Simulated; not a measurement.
Energy profile

The step: C₂H₇BOS ([CH3][O][B]([CH3])[SH]) → CH₃BS ([CH3][B][S]) + CH₄O ([CH3][OH]) (still joined by a long B–O bond); bonds formed: O2–H5; bonds broken: S4–H5; bonds weakened to dative contacts: B1–O2 (atoms numbered as in the saddle structure below).

```
12
angstrom
B -0.4121 0.0383 0.9276
O -0.1452 1.0432 -0.1619
C 0.7920 0.8089 -1.2154
S -0.2072 0.9950 2.3615
H 0.0863 1.6920 0.7732
C -0.7360 -1.4273 0.5232
H 0.7896 1.6796 -1.8683
H 0.4723 -0.0704 -1.7740
H 1.7915 0.6467 -0.8052
H -1.5244 -1.4689 -0.2357
H -1.0508 -2.0180 1.3828
H 0.1439 -1.9189 0.0921
```

Electronic energies by CCSD(T) at an estimated basis limit (MP2 extrapolated from triple and quadruple zeta, plus CCSD(T) − MP2 in triple zeta), on PBE0-D4/def2-TZVP structures; C2H7BOS, closed shell; no counterpoise correction. Computed with an electronic-structure code (basis: def2-TZVPP and def2-QZVPP); correlated methods freeze the cores. Extrapolation: Hartree–Fock as exp(−7.88 √X), correlation as X^−2.97.

Question: Give the profile in kcal/mol, counted from the start structure. (An estimate is asked for; the value comes from the calculation.)

Answer: By the calculation:
```tsv
point	kcal/mol
start structure	0.00
saddle	42.08
end structure	35.59
separated: CH3BS (linked as [CH3][B][S]; B1, S4, C6, H10, H11, H12; singlet) + CH4O (linked as [CH3][OH]; O2, C3, H5, H7, H8, H9; singlet)	38.75
```

No T1 diagnostic of these runs exceeds 0.016.

For scale, one of the runs: CCSD(T)/def2-TZVPP, 264 basis functions, launched by `dft run in.yaml --threads 8 --pin off --events-out ev --progress --plain --max-ram 19148MiB`. The run took 76 s on 8 CPU threads of an Arm Neoverse V2 (shared host), with 6.6 GiB of host memory at its peak.
